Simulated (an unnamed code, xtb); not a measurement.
PBE-D3(BJ) against PBE0-D3(BJ) for C5H6, multiplicity 1. Each level is taken at its own relaxed geometries (xtb for GFN2-xTB; the unnamed code for the rest; where no basis is named, def2-TZVP; DFT functionals carry a dispersion term only where D3 is named).

The structure compared is the lowest at PBE0-D3(BJ) among those that both levels reach and that pass the checks made (modes over 15 cm⁻¹, clear bonding, no singlet with degenerate open orbitals and, where defined, T1 under 0.022 for singlets or 0.03 for open shells and <S²> within 0.1 of the pure value). Its geometry at PBE0-D3(BJ):

```xyz
11

C      1.3115    -0.1939    -0.0658
C      0.2107     0.3998     0.3205
C     -1.1220    -0.0166    -0.0810
C     -2.2382     0.5931     0.3134
C      2.4001    -0.7853    -0.4521
H      0.2904     1.2595     0.9835
H     -1.1780    -0.8774    -0.7409
H     -3.2127     0.2497    -0.0100
H     -2.2094     1.4550     0.9721
H      2.8289    -1.6056     0.1159
H      2.9188    -0.4784    -1.3556
```
Charge 0, spin multiplicity 1.

```csv
quantity,GFN2-xTB,PBE-D3(BJ),PBE0-D3(BJ),PBE-D3(BJ) − PBE0-D3(BJ)
C#CC1CC1 (Cs) above C=C=CC=C (Cs) (kcal/mol),-4.6,12.8,9.6,+3.2
C=C1CC1=C (C2v) above C=C=CC=C (Cs) (kcal/mol),2.2,13.2,12.4,+0.8
C#C/C=C\C (Cs) above C=C=CC=C (Cs) (kcal/mol),-3.6,3.6,2.5,+1.1
C1CC2=C1C2 (Cs) above C=C=CC=C (Cs) (kcal/mol),-,62.9,62.5,+0.4
shortest C–C bond (Å),1.292,1.306,1.298,+0.008
longest C–C bond (Å),1.450,1.456,1.453,+0.003
mean C–H bond (Å),1.080,1.093,1.086,+0.008
highest mode (cm⁻¹),3130,3167,3252,-85
harmonic zero-point energy (kcal/mol),54.35,54.28,56.12,-1.84
```

A dash: that level gave no like point that passes the checks.

Energy differences are electronic, without zero-point terms. The ab initio and DFT runs are restricted. Only some starts were tried; other isomers or loose complexes may lie lower. Modes are matched by rank, not by symmetry. 

PBE0-D3(BJ) is itself an approximate functional, so these are differences between two approximations. Differences are taken before rounding.
Bonds are judged by distance (1.2 times the sum of covalent radii, 1.32 for bridging hydrogen, 1.5 where pieces are held stiffly; atoms across a flat four-ring of two O, N, S or halogen bridges, and doubly bridged s-block atoms, are not joined).
